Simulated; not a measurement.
H₄Ge, charge +2, singlet, at a GFN2-xTB geometry of the parent state (a state made from the parent by changing its charge); B3LYP/6-31G*.

The program was given this input:
Input:
```yaml
crystal:
  periodic: [false, false, false]
  atoms:
    - {symbol: Ge, position_ang: [-0.00000000, -0.00000000, 0.00000000]}
    - {symbol: H, position_ang: [-0.67646658, -0.62768487, -1.22444324]}
    - {symbol: H, position_ang: [0.64960409, -0.61379055, 1.24584600]}
    - {symbol: H, position_ang: [-1.22136068, 0.65887921, 0.65193009]}
    - {symbol: H, position_ang: [1.24822317, 0.58259622, -0.67333286]}
basis:
  gaussian:
    orbitals: 6-31G*
hamiltonian:
  xc: b3lyp
total_charge: 2
```

The log (banner, timings and long lists left out):

```
Functional definition: B3LYP
438 factors; integrals over basis functions are off by at most 3.7e-4 eV
mean field evaluation 1: about -56545.4080 eV, gradient 9.8e0 eV
mean field evaluation 2: about -56545.6602 eV, gradient 8.6e0 eV
mean field evaluation 4: about -56545.7580 eV, gradient 6.6e-2 eV
mean field evaluation 8: about -56545.7869 eV, gradient 8.6e-2 eV
mean field evaluation 16: about -56545.7870 eV, gradient 4.5e-6 eV
mean field -56545.78696291 eV, -2078.0193427758 hartree, gradient 4.5e-6 eV, S^2 0.000000; 0 other end points of the search recorded, 0 dependent functions left out
reference -56545.78712029 eV, -2078.0193485595 hartree; 17, 17 occupied and 26, 26 virtual orbitals, 438 factors
Total energy: -56545.78712029 eV, -2078.0193485595 hartree
```
